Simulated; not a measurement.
trans-[VBr2(ox)2]2- (VC₄Br₂O₈²⁻). Total charge -2; doublet. Geometry PBE-D4/def2-SVP.

```xyz
15

Br   -1.631   -1.353   -1.417
Br    1.631    1.353    1.416
C    -2.062    1.814    0.643
C    -1.378    2.366   -0.673
C     2.062   -1.814   -0.643
C     1.378   -2.366    0.673
O    -1.477    0.705    1.028
O    -3.002    2.381    1.184
O    -1.749    3.392   -1.227
O    -0.401    1.574   -1.044
O     1.478   -0.705   -1.028
O     3.002   -2.381   -1.183
O     1.748   -3.392    1.228
O     0.400   -1.574    1.043
V     0.000    0.000   -0.001
```

Single mean-field runs in def2-TZVP are fitted with def2-universal-jkfit. A multiply charged anion in the gas phase is held together partly by the finite basis. At PBE-D4/def2-SVP, PBE-D4/def2-TZVP, BLYP-D4/def2-TZVP the highest occupied level of the charge -2 doublet lies above zero (up to 2.14 eV). The electron is either unbound and held by the finite basis, or the level is raised by self-interaction error. Another isomer (doublet) lies 0.12 eV lower at PBE0-D4/def2-TZVP; other spin states weren't run for this one.

(1) Estimate the α-spin orbital energies around the gap (eV) with PBE-D4/def2-SVP, PBE-D4/def2-TZVP, BLYP-D4/def2-TZVP, PBE0-D4/def2-SVP, PBE0-D4/def2-TZVP.

Answers

(1) 
```
orbital  PBE-D4/def2-SVP  PBE-D4/def2-TZVP  BLYP-D4/def2-TZVP  PBE0-D4/def2-SVP  PBE0-D4/def2-TZVP
 HOMO−9            -0.01             -0.52              -0.41             -1.98              -2.35
 HOMO−8             0.51             -0.03               0.12             -1.33              -1.71
 HOMO−7             0.54              0.01               0.13             -1.05              -1.41
 HOMO−6             0.70              0.17               0.26             -1.04              -1.37
 HOMO−5             0.73              0.17               0.33             -0.88              -1.30
 HOMO−4             0.83              0.27               0.42             -0.75              -1.18
 HOMO−3             0.91              0.36               0.51             -0.69              -1.14
 HOMO−2             0.94              0.39               0.54             -0.59              -0.99
 HOMO−1             1.12              0.57               0.64             -0.53              -0.96
   HOMO             2.14              1.67               1.72             -0.38              -0.79
   LUMO             2.41              1.97               2.09              2.79               2.57
 LUMO+1             2.66              2.23               2.34              2.90               2.70
 LUMO+2             4.34              3.83               3.92              4.51               4.20
 LUMO+3             4.77              4.21               4.32              5.58               5.16
 LUMO+4             5.00              4.45               4.55              5.62               5.39
 LUMO+5             5.37              4.92               4.99              5.84               5.42
 β HOMO             1.10              0.55               0.62             -0.52              -0.95
 β LUMO             2.93              2.47               2.56              3.44               3.18
```

Wall time of the runs with 15 atoms in the input: PBE-D4/def2-TZVP single point, 12 s on one NVIDIA H100 GPU, with 2 threads; PBE0-D4/def2-TZVP single point, 12 s on one NVIDIA H100 GPU, with 2 threads; BLYP-D4/def2-TZVP single point, 15 s on one NVIDIA H100 GPU, with 2 threads; PBE-D4/def2-SVP single point, 30 s on 2 threads; PBE0-D4/def2-SVP single point, 77 s on 2 threads. They ran on 2 threads of AMD EPYC 7R13, plus one NVIDIA H100 GPU for 3 of the runs. Launch command of the longest: `dft run in.yaml --threads 2 --pin off --events-out ev --progress --plain --max-ram 22528MiB --backend cpu`. This isn't a like-for-like benchmark. The hosts and some GPUs were shared, so the times are rough. The program was a development build.
